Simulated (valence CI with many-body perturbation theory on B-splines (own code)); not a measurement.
## Ac XXVII: calculated level list

Level of theory: configuration interaction combined with many-body perturbation theory (CI+MBPT): three valence electrons over a frozen Dirac-Fock core [Kr] 4d10 4f14, a basis of 11 s, 11 p, 9 d, 7 f, 5 g, 2 h, 1 i functions for each j, with the one-electron correlation potential Σ1, the two-electron term Σ2, the three-electron term Σ3, Breit, model QED; selected CI, second order for the rest (own B-spline code, finite nucleus).

No measured spectrum was set against this ion. As an estimate, large intervals hold to a few tenths of a per cent, small ones and those within an open d or f shell to about a per cent. The list stops below the first excitations out of the core.

Levels 1 to 7 of 7, with energies above the lowest level, (5s^2 5p1/2) J=1/2. "Leading %" is the weight of the configuration and term that name the level; weights of strongly mixed levels are sums over their largest components and can fall short. In the jj column 3d3/2^4 stands for four electrons in 3d with j = 3/2. Lifetimes count E1, E2, E3, M1 and M2 decay at the calculated energies, and are blank where another channel may lead or the interval is too uncertain; long ones can be off by a factor of two.

| No. | Configuration | Term | J | E (cm⁻¹) | Leading % | g | Lifetime | Second component | Leading jj |
| --- | --- | --- | --- | --- | --- | --- | --- | --- | --- |
| 1 | 5s2 5p | 2P° | 1/2 | 0 | 100 | 0.663 |  |  | 5s^2 5p1/2 (100 %) |
| 2 | 5s2 5p | 2P° | 3/2 | 452290 | 99 | 1.332 | 1.09 μs |  | 5s^2 5p3/2 (99 %) |
| 3 | 5s 5p2 | 4P | 1/2 | 487480 | 57 | 2.187 | 52.7 ps | 29 % 5s 5p2 2S | 5s 5p1/2^2 (98 %) |
| 4 | 5s 5p2 | 4P | 3/2 | 880210 | 91 | 1.658 | 301 ps | 7 % 5s 5p2 2D | 5s 5p1/2 5p3/2 (99 %) |
| 5 | 5s 5p2 | 2D | 5/2 | 918890 | 58 | 1.361 | 113 ps | 41 % 5s 5p2 4P | 5s 5p1/2 5p3/2 (98 %) |
| 6 | 5s 5p2 | 2D | 3/2 | 970130 | 64 | 0.987 | 4.56 ps | 31 % 5s 5p2 2P | 5s 5p1/2 5p3/2 (96 %) |
| 7 | 5s 5p2 | 2P | 1/2 | 978060 | 70 | 1.239 | 2.61 ps | 27 % 5s 5p2 4P | 5s 5p1/2 5p3/2 (97 %) |

The ionisation energy to 5s2 1S_0 of the next ion comes out as 802.26 eV (NIST: 820 ± 40 eV (theoretical)). All 7 levels together are meant to be complete up to 1044500 cm⁻¹.

The run behind this needed 74 s of wall time on one thread of Arm Neoverse V2. The host was shared with other jobs.
